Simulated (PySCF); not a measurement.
CH₃Cd (SMILES [CH3][Cd+]), charge +1, singlet, at a GFN2-xTB geometry (such geometries of metal compounds can be far from the true shape) (core potentials on Cd); PySCF with HF/def2-SVPD, IEF-PCM(tetrahydrofuran).

Input for PySCF:
```python
from pyscf import gto, scf, solvent

mol = gto.M(
    atom='''
Cd   -0.24889758   -0.15444943   -0.19913815
C     1.25821591    0.78076583    1.00667426
H     1.79402568   -0.03886551    1.49844868
H     0.71710328    1.42231103    1.71119295
H     1.88665954    1.34553204    0.30894404
''',
    basis='def2-svpd',
    ecp={'Cd': 'def2-svpd'},
    charge=1,
    verbose=4,
)

mf = scf.RHF(mol)
mf = mf.PCM()
mf.with_solvent.method = 'IEF-PCM'
mf.with_solvent.eps = 7.4257
mf.kernel()
```

It wrote (shortened):

```
PySCF version 2.14.0

[INPUT] verbose = 4
[INPUT] num. atoms = 5
[INPUT] num. electrons = 28
[INPUT] charge = 1
[INPUT] spin (= nelec alpha-beta = 2S) = 0
[INPUT] symmetry False subgroup None
[INPUT] Mole.unit = angstrom
[INPUT] Symbol           X                Y                Z      unit          X                Y                Z       unit  Magmom
[INPUT]  1 Cd    -0.248897580000  -0.154449430000  -0.199138150000 AA   -0.470348259267  -0.291867122795  -0.376316564453 Bohr   0.0
[INPUT]  2 C      1.258215910000   0.780765830000   1.006674260000 AA    2.377683475470   1.475433586119   1.902338648049 Bohr   0.0
[INPUT]  3 H      1.794025680000  -0.038865510000   1.498448680000 AA    3.390217195637  -0.073445169592   2.831657616916 Bohr   0.0
[INPUT]  4 H      0.717103280000   1.422311030000   1.711192950000 AA    1.355128802227   2.687778310648   3.233686021787 Bohr   0.0
[INPUT]  5 H      1.886659540000   1.345532040000   0.308944040000 AA    3.565269820898   2.542687047427   0.583819623417 Bohr   0.0

nuclear repulsion = 51.1110433834246
number of shells = 32
number of NR pGTOs = 120
number of NR cGTOs = 78
basis = def2-svpd
ecp = {'Cd': 'def2-svpd'}

******** <class 'pyscf.solvent._attach_solvent.PCMRHF'> ********
method = PCMRHF
initial guess = minao
damping factor = 0
level_shift factor = 0
DIIS = <class 'pyscf.scf.diis.CDIIS'>
diis_start_cycle = 1
diis_space = 8
diis_damp = 0
SCF conv_tol = 1e-09
SCF conv_tol_grad = None
SCF max_cycles = 50
direct_scf = True
direct_scf_tol = 1e-13
******** <class 'pyscf.solvent.pcm.PCM'> (In testing) ********

WARN: PCM is an experimental feature. It is still in testing.
Features and APIs may be changed in the future.

lebedev_order = 29 (302 grids per sphere)
eps = 7.4257
frozen = False
Set gradient conv threshold to 3.16228e-05
Initial guess from minao.
PCM E_diel = -0.281242846307314
Solvent Energy = -0.281242846307314
init E= -192.002108182425
  HOMO = -0.554653552685836  LUMO = -0.2663978189546  gap/eV = 7.84384
PCM E_diel = -0.0970291627591673
Solvent Energy = -0.0970291627591673
cycle= 1 E= -205.840710852197  delta_E= -13.8  |g|=  1.4  |ddm|= 3.75
  HOMO = -0.330768595962343  LUMO = -0.0103398435271629  gap/eV = 8.71931
PCM E_diel = -0.123748640012279
Solvent Energy = -0.123748640012279
cycle= 2 E= -206.142654319904  delta_E= -0.302  |g|= 0.798  |ddm|= 3.16
  HOMO = -0.369735802688378  LUMO = -0.0169441417649221  gap/eV = 9.59995
PCM E_diel = -0.11909766412875
Solvent Energy = -0.11909766412875
cycle= 3 E= -206.253371109883  delta_E= -0.111  |g|= 0.0643  |ddm|=  0.8
  HOMO = -0.386725569939591  LUMO = -0.0133251086632509  gap/eV = 10.16074
PCM E_diel = -0.126713628211391
Solvent Energy = -0.126713628211391
cycle= 4 E= -206.259038391045  delta_E= -0.00567  |g|= 0.0434  |ddm|= 0.242
  HOMO = -0.3849051423375  LUMO = -0.00997233117345964  gap/eV = 10.20244
PCM E_diel = -0.131551655138641
Solvent Energy = -0.131551655138641
cycle= 5 E= -206.261242756433  delta_E= -0.0022  |g|= 0.0179  |ddm|= 0.146
  HOMO = -0.389836590738806  LUMO = -0.0100093753465256  gap/eV = 10.33562
PCM E_diel = -0.135443279434129
Solvent Energy = -0.135443279434129
cycle= 6 E= -206.261904690735  delta_E= -0.000662  |g|= 0.00598  |ddm|= 0.103
  HOMO = -0.389324465268995  LUMO = -0.0108752360916657  gap/eV = 10.29813
PCM E_diel = -0.136659539320833
Solvent Energy = -0.136659539320833
cycle= 7 E= -206.261960093627  delta_E= -5.54e-05  |g|= 0.000949  |ddm|= 0.0314
  HOMO = -0.389508993307906  LUMO = -0.0107404935350672  gap/eV = 10.30682
PCM E_diel = -0.136772335103703
Solvent Energy = -0.136772335103703
cycle= 8 E= -206.261960814148  delta_E= -7.21e-07  |g|= 0.000182  |ddm|= 0.00375
  HOMO = -0.389486508456566  LUMO = -0.0107846077273894  gap/eV = 10.30500
PCM E_diel = -0.136764854033166
Solvent Energy = -0.136764854033166
cycle= 9 E= -206.261960833387  delta_E= -1.92e-08  |g|= 2.6e-05  |ddm|= 0.000578
  HOMO = -0.389490975997138  LUMO = -0.0107813667226715  gap/eV = 10.30521
PCM E_diel = -0.136766085059214
Solvent Energy = -0.136766085059214
cycle= 10 E= -206.26196083367  delta_E= -2.83e-10  |g|= 6.84e-06  |ddm|= 8.98e-05
  HOMO = -0.389489574194119  LUMO = -0.0107812279359134  gap/eV = 10.30518
PCM E_diel = -0.136766245110037
Solvent Energy = -0.136766245110037
Extra cycle  E= -206.261960833694  delta_E= -2.43e-11  |g|= 2.63e-06  |ddm|= 2.25e-05
converged SCF energy = -206.261960833694
```
